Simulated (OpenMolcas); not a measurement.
Nb4+ (d1) in a complex was computed by CASSCF with the d shell active (OpenMolcas, ANO-RCC-VDZP on the metal). Its lowest spin-free states, and all those of the highest spin:

```json
{"2S+1": "2", "Degeneracy": "2", "E (cm-1)": "0.0"}
{"2S+1": "2", "Degeneracy": "1", "E (cm-1)": "2562"}
{"2S+1": "2", "Degeneracy": "1", "E (cm-1)": "16096"}
{"2S+1": "2", "Degeneracy": "1", "E (cm-1)": "51024"}
```

Problem. Is the site octahedral, tetrahedral or cube-like, axial, or of lower symmetry?

Solution. The states with 2S+1 = 2 have orbital degeneracies 2, 1, 1, 1. There are pairs but no triples, so the site is axial: not cubic, but with a proper or improper axis of order three or more. The run had Nb4+ with 5 ligands (hydrogen cyanide (N-bound)) in square pyramidal coordination (C4v) at 1.99 Å, the axial distance 2.149 Å. Ligand basis ANO-RCC-VDZP.

An orbital doublet at a regular site is open to a Jahn-Teller distortion, which this geometry leaves out. The least metal-like active orbital is 68 % on the metal (Löwdin) and no ligand orbital is active, so the numbers are rough. With metal d orbitals alone the field can be off either way by tens of per cent. Ligand-to-metal charge-transfer states are missing. No π* orbital is active, which lowers the field, and the bond length is a model value, so 10Dq can be off either way by tens of per cent, and charge-transfer states below the high d-d states are missing. No measured value stands beside these numbers; the geometry is a model, was not optimised and need not be the one that this ion takes.

Time and hardware: the OpenMolcas run behind this (16 atoms in its input) took 1.9 min on one thread of Arm Neoverse V1. The command was `OMP_NUM_THREADS=1 MOLCAS_MEM=2457 MOLCAS_PROJECT=a pymolcas a.inp > a.log`. The host was shared with other jobs.
